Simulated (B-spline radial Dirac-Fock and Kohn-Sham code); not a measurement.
The computed values come from a radial atomic solver: Dirac-Fock (average of configuration) total-energy differences with a finite nucleus, the Breit interaction including its frequency dependence, and self-energy and vacuum-polarisation corrections. Free neutral atoms.

Q: Order these X-ray lines by photon energy, lowest first.
A. Cf Lη
B. Ag Kβ3
C. Bk Lγ1
D. In Kβ2'
E. Lr Lγ3
F. Tl Lγ5

A: F (13844.5 eV), A (18339.4 eV), C (23411.1 eV), B (24907.7 eV), D (27857.0 eV), E (28566.1 eV).
